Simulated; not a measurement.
Series (H2InX)2: binding per atom (eV) at several levels, gas phase, relaxed structures. Core potentials for In in the def2 sets, no spin–orbit coupling. Binding counts from free atoms in the multiplicity of their measured ground term, without zero-point energy. A dash marks a value that wasn't run or was left out as unsound. The structures are stationary points that may keep the symmetry of their start.

| species | state | geometry | HF/STO-3G | PBE-D4/def2-SVP | PBE-D4/def2-TZVP | r2SCAN-D4/def2-TZVP | PBE0-D4/def2-SVP | PBE0-D4/def2-TZVP |
| --- | --- | --- | --- | --- | --- | --- | --- | --- |
| (H2In-mu-Cl)2 (In2H4Cl2) | singlet | PBE0-D4/def2-SVP | 3.31 | 2.30 | 2.30 | 2.36 | 2.31 | 2.30 |
| (H2In-mu-F)2 (In2H4F2) | singlet | B3LYP-D4/def2-SVP | 3.01 | 2.62 | 2.61 | 2.65 | 2.57 | 2.56 |
| (H2In-mu-OH)2 (In2O2H6) | singlet | PBE0-D4/def2-SVP | 2.99 | 2.80 | 2.80 | 2.82 | 2.74 | 2.75 |
| (H2In-mu-AsH2)2 (In2As2H8) | singlet | PBE0-D4/def2-SVP | 2.96 | 2.23 | 2.24 | 2.27 | 2.22 | 2.24 |
| (H2In-mu-OEt)2 (C4H14In2O2) | singlet | PBE-D4/def2-SVP | – | 3.63 | 3.60 | 3.57 | 3.58 | 3.55 |

Timing: 59 timed runs behind this (inputs of 8 to 22 atoms) needed 1 to 85 s of wall time each (median 8 s), on 2 to 4 threads of various AMD EPYC and Arm Neoverse processors, plus one NVIDIA H100 GPU for 8 of the runs. The hosts and some GPUs were shared with other jobs. The program was a development build.
